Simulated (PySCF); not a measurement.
Isomers of C9H9N, mass 131.073 u with the commonest isotopes. Method: PBE0/pcSseg-1 in PySCF (dipole) on a GFN2-xTB geometry, gas phase. One conformer each, none proved a minimum here; rigid rotors.

Task: Order these by out-of-plane moment Σ m c² = (Ia + Ib − Ic)/2, largest first.
A. `[CH2:1]=[C:2]=[CH:3][CH2:4][c:5]1[cH:6][cH:7][cH:8][cH:9][n:10]1` with C2–C3–C4–C5 -110°, C3–C4–C5–C6 76°
B. 1-methylindole (`Cn1ccc2ccccc21`)
C. `[CH2:1]=[CH:2][C:3](=[CH2:4])[c:5]1[cH:6][cH:7][n:8][cH:9][cH:10]1` with C1–C2–C3–C4 180°, C2–C3–C5–C6 -90°
D. `Cc1cccc(C)c1C#N` (2,6-dimethylbenzonitrile)
E. `[CH2:1]=[C:2]=[CH:3][CH2:4][c:5]1[cH:6][cH:7][n:8][cH:9][cH:10]1` with C2–C3–C4–C5 -114°, C3–C4–C5–C6 -91°

Result: C (82.43 u·Å²), E (32.26 u·Å²), A (24.78 u·Å²), D (3.11 u·Å²), B (1.59 u·Å²).

Task: Order these by radius of gyration √(Σ m r²/M), largest first.
A. `Cn1ccc2ccccc21` (1-methylindole)
B. `[CH2:1]=[CH:2][C:3](=[CH2:4])[c:5]1[cH:6][cH:7][n:8][cH:9][cH:10]1` with C1–C2–C3–C4 180°, C2–C3–C5–C6 -90°
C. `[CH2:1]=[C:2]=[CH:3][CH2:4][c:5]1[cH:6][cH:7][n:8][cH:9][cH:10]1` with C2–C3–C4–C5 -114°, C3–C4–C5–C6 -91°
D. 2,6-dimethylbenzonitrile, `Cc1cccc(C)c1C#N`
E. `[CH2:1]=[C:2]=[CH:3][CH2:4][c:5]1[cH:6][cH:7][cH:8][cH:9][n:10]1` with C2–C3–C4–C5 -110°, C3–C4–C5–C6 76°

Result: C (2.507 Å), E (2.475 Å), B (2.214 Å), D (2.167 Å), A (2.083 Å).

Task: Order these by dipole moment, smallest first.
A. `[CH2:1]=[C:2]=[CH:3][CH2:4][c:5]1[cH:6][cH:7][cH:8][cH:9][n:10]1` with C2–C3–C4–C5 -110°, C3–C4–C5–C6 76°
B. 1-methylindole, `CN1C=CC2=CC=CC=C21`
C. `Cc1cccc(C)c1C#N` (2,6-dimethylbenzonitrile)
D. `[CH2:1]=[CH:2][C:3](=[CH2:4])[c:5]1[cH:6][cH:7][n:8][cH:9][cH:10]1` with C1–C2–C3–C4 180°, C2–C3–C5–C6 -90°

Result: A (1.96 D), D (2.37 D), B (2.55 D), C (3.89 D).

```csv
SMILES,point group,Ia (u·Å²),Ib (u·Å²),Ic (u·Å²),κ,μa (D),μb (D),μc (D)
Cn1ccc2ccccc21,–,187.27,382.83,566.93,-0.53,2.29,1.13,0.00
C=C=CCc1ccccn1,C1,147.66,679.77,777.87,-0.93,0.36,1.91,0.23
C=CC(=C)c1ccncc1,Cs,196.77,528.21,560.11,-0.93,2.36,0.30,0.00
Cc1cccc(C)c1C#N,C2v,283.53,335.09,612.40,0.43,3.89,0.00,0.00
C=C=CCc1ccncc1,C1,147.41,708.97,791.86,-0.95,2.24,0.79,0.78
```

Timing: 5 timed runs behind this (PBE0/pcSseg-1 NMR shielding; inputs of 19 atoms) needed 33 to 40 s of wall time each (median 34 s), on one thread (processor not recorded).
